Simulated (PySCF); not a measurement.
Isomers of C5H14N2Si2, mass 158.070 u with the commonest isotopes. Method: PBE0/pcSseg-1 in PySCF (dipole) on a GFN2-xTB geometry, gas phase. One conformer each, none proved a minimum here; rigid rotors.

Question: Order these by out-of-plane moment Σ m c² = (Ia + Ib − Ic)/2, smallest first.
A. `[CH:1]#[C:2][SiH2:3][NH:4][SiH2:5][NH:6][CH:7]([CH3:8])[CH3:9]` with C2–Si3–N4–Si5 178°, Si3–N4–Si5–N6 -176°, N4–Si5–N6–C7 172°, Si5–N6–C7–C8 44°
B. `[CH2:1]=[CH:2][CH2:3]/[CH:4]=[N:5]\[SiH2:6][N:7]([CH3:8])[SiH3:9]` with C1–C2–C3–C4 110°, C2–C3–C4–N5 90°, C4–N5–Si6–N7 114°, N5–Si6–N7–C8 158°
C. `[CH3:1][SiH2:2][N:3]([SiH3:4])[CH2:5][CH2:6][CH2:7][C:8]#[N:9]` with C1–Si2–N3–Si4 169°, Si2–N3–C5–C6 -106°, N3–C5–C6–C7 63°, C5–C6–C7–C8 68°
D. `[CH:1]#[C:2][CH2:3][C@@H:4]([CH2:5][NH:6][SiH3:7])[NH:8][SiH3:9]` with C2–C3–C4–C5 -64°, C3–C4–C5–N6 -174°, C4–C5–N6–Si7 164°, C3–C4–N8–Si9 90°
E. `[CH3:1][N:2]([CH3:3])[SiH2:4][CH2:5][SiH2:6][CH2:7][C:8]#[N:9]` with C1–N2–Si4–C5 -38°, N2–Si4–C5–Si6 90°, Si4–C5–Si6–C7 69°, C5–Si6–C7–C8 59°
F. `[CH3:1][C:2]([CH3:3])([SiH2:4][NH2:5])[SiH2:6][CH2:7][C:8]#[N:9]` with C1–C2–Si4–N5 56°, C2–Si4–N5–H 51° and -172°, C1–C2–Si6–C7 65°, C2–Si6–C7–C8 178°

Answer: B (39.59 u·Å²), A (47.45 u·Å²), E (50.83 u·Å²), D (55.64 u·Å²), C (57.01 u·Å²), F (72.19 u·Å²).

Question: Order these by rotational constant B, largest first.
A. `[CH:1]#[C:2][CH2:3][C@@H:4]([CH2:5][NH:6][SiH3:7])[NH:8][SiH3:9]` with C2–C3–C4–C5 -64°, C3–C4–C5–N6 -174°, C4–C5–N6–Si7 164°, C3–C4–N8–Si9 90°
B. `[CH:1]#[C:2][SiH2:3][NH:4][SiH2:5][NH:6][CH:7]([CH3:8])[CH3:9]` with C2–Si3–N4–Si5 178°, Si3–N4–Si5–N6 -176°, N4–Si5–N6–C7 172°, Si5–N6–C7–C8 44°
C. `[CH3:1][C:2]([CH3:3])([SiH2:4][NH2:5])[SiH2:6][CH2:7][C:8]#[N:9]` with C1–C2–Si4–N5 56°, C2–Si4–N5–H 51° and -172°, C1–C2–Si6–C7 65°, C2–Si6–C7–C8 178°
D. `[CH3:1][SiH2:2][N:3]([SiH3:4])[CH2:5][CH2:6][CH2:7][C:8]#[N:9]` with C1–Si2–N3–Si4 169°, Si2–N3–C5–C6 -106°, N3–C5–C6–C7 63°, C5–C6–C7–C8 68°
E. `[CH3:1][N:2]([CH3:3])[SiH2:4][CH2:5][SiH2:6][CH2:7][C:8]#[N:9]` with C1–N2–Si4–C5 -38°, N2–Si4–C5–Si6 90°, Si4–C5–Si6–C7 69°, C5–Si6–C7–C8 59°

Answer: D (873.9 MHz), A (652.1 MHz), C (572.5 MHz), E (509.7 MHz), B (395.1 MHz).

Question: Order these by dipole moment, largest first.
A. `[CH3:1][C:2]([CH3:3])([SiH2:4][NH2:5])[SiH2:6][CH2:7][C:8]#[N:9]` with C1–C2–Si4–N5 56°, C2–Si4–N5–H 51° and -172°, C1–C2–Si6–C7 65°, C2–Si6–C7–C8 178°
B. `[CH:1]#[C:2][CH2:3][C@@H:4]([CH2:5][NH:6][SiH3:7])[NH:8][SiH3:9]` with C2–C3–C4–C5 -64°, C3–C4–C5–N6 -174°, C4–C5–N6–Si7 164°, C3–C4–N8–Si9 90°
C. `[CH3:1][SiH2:2][N:3]([SiH3:4])[CH2:5][CH2:6][CH2:7][C:8]#[N:9]` with C1–Si2–N3–Si4 169°, Si2–N3–C5–C6 -106°, N3–C5–C6–C7 63°, C5–C6–C7–C8 68°
D. `[CH3:1][N:2]([CH3:3])[SiH2:4][CH2:5][SiH2:6][CH2:7][C:8]#[N:9]` with C1–N2–Si4–C5 -38°, N2–Si4–C5–Si6 90°, Si4–C5–Si6–C7 69°, C5–Si6–C7–C8 59°
E. `[CH2:1]=[CH:2][CH2:3]/[CH:4]=[N:5]\[SiH2:6][N:7]([CH3:8])[SiH3:9]` with C1–C2–C3–C4 110°, C2–C3–C4–N5 90°, C4–N5–Si6–N7 114°, N5–Si6–N7–C8 158°

Answer: A (5.91 D), D (4.65 D), C (3.00 D), E (1.65 D), B (1.13 D).

```tsv
SMILES	point group	Ia (u·Å²)	Ib (u·Å²)	Ic (u·Å²)	κ	μa (D)	μb (D)	μc (D)
CN(C)[SiH2]C[SiH2]CC#N	C1	208.25	991.55	1098.14	-0.95	3.48	2.67	1.55
CC(C)([SiH2]N)[SiH2]CC#N	C1	234.76	882.81	973.19	-0.93	5.88	0.19	0.60
C#CC[C@@H](CN[SiH3])N[SiH3]	C1	400.48	775.05	1064.25	-0.55	1.05	0.40	0.15
C[SiH2]N([SiH3])CCCC#N	C1	348.60	578.30	812.88	-0.39	2.26	1.97	0.04
C=CC/C=N\[SiH2]N(C)[SiH3]	C1	190.15	1010.07	1121.04	-0.96	1.28	0.02	1.04
C#C[SiH2]N[SiH2]NC(C)C	C1	152.70	1279.28	1337.09	-0.99	0.88	1.44	0.45
```

Timing: 6 timed runs behind this (PBE0/pcSseg-1 NMR shielding; inputs of 23 atoms) needed 40 s to 2.2 min of wall time each (median 2 min), on one thread of Arm Neoverse N1 or Intel Xeon 6975P-C. The hosts were shared, so the times are rough.
